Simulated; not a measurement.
B(H)3(CO) (CH3BO), SMILES B.[C-]#[O+] (of its parts, which are bonded in the computed structure), neutral, multiplicity 1.

Geometry optimised at PBE-D3(BJ)/def2-TZVP. The isomer is the one that the SMILES or the coordinates give; other isomers of the formula were not compared.

Two levels are set side by side: PBE/def2-TZVPD and CAM-B3LYP/def2-TZVPD. Energy differences of separate SCF runs at the same geometry; the states with an electron removed or added have multiplicity 2 and 2. Differences are taken from unrounded values.

```
quantity                             PBE
---------------------------------  -----
vertical ionisation energy (eV)    12.01
vertical singlet–triplet gap (eV)   5.95
```

Q: These are the PBE values. What does CAM-B3LYP give? (Estimate from the structure and the level; the computed values follow.)

A: 
| quantity | CAM-B3LYP | PBE minus CAM-B3LYP |
|---|---|---|
| vertical ionisation energy (eV) | 12.25 | -0.24 |
| vertical singlet–triplet gap (eV) | 6.09 | -0.13 |
